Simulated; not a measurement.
One composition, many first guesses: Al2H4O3. Multiplicity 1 throughout.

Level of theory: PBE/def2-TZVP, restricted.

```json
[
 {"": "A", "start": "[OH][AlH][Al]([OH])[OH]", "first stationary point": "minimum", "final structure": "same bonds", "point group": "Cs", "ΔE (kcal/mol)": "32.8"},
 {"": "B", "start": "[OH][AlH][O][AlH][OH]", "first stationary point": "minimum", "final structure": "same bonds", "point group": "C1", "ΔE (kcal/mol)": "0.0"},
 {"": "C", "start": "[OH][Al]([OH])[O][AlH2]", "first stationary point": "minimum", "final structure": "same bonds", "point group": "C2v", "ΔE (kcal/mol)": "4.5"}
]
```

ΔE is the electronic energy of the final structure above the lowest one found. Bonds are judged by distance (1.2 times the sum of covalent radii, 1.32 for bridging hydrogen, 1.5 where pieces are held stiffly; atoms across a flat four-ring of two O, N, S or halogen bridges, and doubly bridged s-block atoms, are not joined). An optimiser finds the nearest stationary point, so a lower structure may exist. Each isomer stands in the conformation that its start led to.
